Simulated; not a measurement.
Calculated with an electronic-structure code (gas phase, PBE0-D4/def2-TZVP geometries, no zero-point term in ΔE). CCSD(T)/CBS is the MP2 limit (def2-TZVPP, def2-QZVPP) plus CCSD(T) − MP2 in def2-TZVPP, frozen cores. Functionals use def2-TZVPP.

Reaction (isomerisation): `F[SiH]1C[SiH2]O1` → `F[C@H]1O[Si@H]1[SiH3]`

`F[SiH]1C[SiH2]O1`:

Cartesian coordinates in Å:
```
F 0.026 -1.342 2.119
Si 0.681 -0.430 0.991
C -0.481 0.861 0.293
Si -0.298 -0.185 -1.266
O 0.752 -1.225 -0.461
H 2.012 -0.034 1.493
H -1.472 0.893 0.746
H -0.077 1.872 0.228
H 0.373 0.479 -2.410
H -1.517 -0.889 -1.734
```

`F[C@H]1O[Si@H]1[SiH3]`:

Cartesian coordinates in Å:
```
F 1.761 1.495 0.582
C 1.783 0.140 0.455
O 1.007 -0.510 1.432
Si 0.296 -0.780 -0.084
Si -1.707 0.337 -0.487
H 2.817 -0.200 0.410
H 0.422 -2.177 -0.570
H -2.007 0.259 -1.941
H -1.564 1.751 -0.065
H -2.808 -0.317 0.269
```

(1) Is it downhill or uphill in electronic energy at CCSD(T)/CBS, and by how much? (Estimate.)

(2) What do these levels give: PBE0-D4, ωB97M-V, PBE, r2SCAN, HF/def2-TZVPP, MP2/CBS(def2)? (Best estimate.)

Largest T1 diagnostic among the species: 0.016.

Results:

(1) Computed: Uphill: ΔE = +123.4 kcal/mol.

(2) The calculation gave: PBE0-D4 115.3, ωB97M-V 121.7, PBE 107.6, r2SCAN 117.7, HF/def2-TZVPP 127.4, MP2/CBS(def2) 129.6 kcal/mol.

The D4 term adds +0.9 kcal/mol with B3LYP and +0.4 kcal/mol with PBE0; it sums over pairs of atoms, weighted by their polarisabilities, and B3LYP, whose exchange is more repulsive, gets the larger term. From PBE to PBE0 (25 % exact exchange), in def2-TZVPP and without D4, ΔE moves by +7.2 kcal/mol.

B3LYP here is the variant with VWN-RPA as its local correlation; programs differ in this.

Wall-clock times of runs on species here (10 atoms): PBE0-D4/def2-TZVPP single point (2 runs), 2.1 to 2.9 s each; wB97M-V/def2-TZVPP single point (2 runs), 8.5 to 11 s each; MP2/def2-QZVPP single point (2 runs), 14 to 18 s each; PBE0-D4/def2-TZVP relaxation (2 runs), 19 to 38 s each; CCSD(T)/def2-TZVPP single point (2 runs), 92 s to 2.2 min each. They ran on 4 threads of Arm Neoverse V2. The hosts were shared with other jobs. The program was a development build.
